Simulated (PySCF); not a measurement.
Series: O-capped tin trimers [(RSn)3O(OH)3(HCO2)3]+. All species are isolated molecules in the gas phase. Each species was relaxed from one start; no search for lower structures was made at this level. In the def2 sets, heavy atoms carry core potentials.

Computed with PBE-D3(BJ)/def2-SVP // PBE0-D3(BJ)/def2-SVP run with PySCF 2.14.0. All candidates: charge +1, multiplicity 1. Delta-SCF ions had no search for a lower state. Excitations are Tamm–Dancoff values on a coarser integration grid. The basis has no diffuse functions, so Rydberg states are missing or too high.

```yaml
S1 excitation (TDA): 4.62 eV
T1 excitation (TDA): 4.31 eV
vertical electron affinity (Delta-SCF): 3.21 eV
```

Q: Name which member has these values.
A. [(CH3Sn)3O(OH)3(HCO2)3]+
B. [(CF3CH2Sn)3O(OH)3(HCO2)3]+
C. [(i-C3H7Sn)3O(OH)3(HCO2)3]+
D. [(CF3Sn)3O(OH)3(HCO2)3]+

A: C, [(i-C3H7Sn)3O(OH)3(HCO2)3]+. The others give [(CF3CH2Sn)3O(OH)3(HCO2)3]+: 5.20 eV, 4.85 eV, 3.56 eV; [(CH3Sn)3O(OH)3(HCO2)3]+: 5.18 eV, 4.84 eV, 3.19 eV; [(CF3Sn)3O(OH)3(HCO2)3]+: 4.82 eV, 4.44 eV, 4.05 eV
